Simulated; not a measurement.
Reaction (ligand exchange at the Si–S bond): `CS[SiH](F)Cl` + `C[SiH](S)Cl` → `C[Si@@H](Cl)S[Si@@H](F)Cl` + CH₃SH

Gas-phase electronic energies from the program, PBE0-D4/def2-TZVP geometries. CBS: MP2 limit from def2 TZ/QZ plus the TZ coupled-cluster correction, frozen cores. This one scheme is used for every species. Functionals use def2-TZVPP. One conformer a species, not always the lowest.

```json
{"level": "ωB97M-V", "ΔE (kJ/mol)": "-5.0"}
{"level": "PBE0", "ΔE (kJ/mol)": "-1.0"}
{"level": "MP2/def2-TZVPP", "ΔE (kJ/mol)": "-5.6"}
{"level": "MP2/CBS(def2)", "ΔE (kJ/mol)": "-5.8"}
```

Problem. What does CCSD(T)/CBS give? (An estimate is asked.)

Solution. The calculation gave: -4.5 kJ/mol. The listed levels differ from it by -0.5, 3.5, -1.1, -1.3 kJ/mol.

Largest T1 diagnostic among the species: 0.011.

The D4 term adds −6.8 kJ/mol with B3LYP and −4.0 kJ/mol with PBE0; it sums over pairs of atoms, weighted by their polarisabilities, and B3LYP, whose exchange is more repulsive, gets the larger term. In def2-TZVPP, CCSD(T) changes the Hartree–Fock value by −3.8 kJ/mol (the triples alone add −0.6 kJ/mol) and MP2 changes it by −5.1 kJ/mol.

B3LYP here is the variant with VWN-RPA as its local correlation; programs differ in this.

CCSD(T)/CBS has its own doubt, a few kJ/mol and more with outer-core shells, so smaller differences from it don't rank the levels.

Wall times of runs on species here (6 to 12 atoms): PBE0-D4/def2-TZVPP single point (4 runs), 0.35 to 4.5 s each on 2 to 4 threads, plus one NVIDIA H100 GPU for one of the runs; PBE0-D4/def2-TZVP vibrational analysis (3 runs), 7.5 s to 2.3 min each on 2 to 4 threads. They ran on various AMD EPYC, Arm Neoverse and Intel Xeon processors (where recorded). Some hosts and some GPUs were shared with other jobs. The program was a development build.
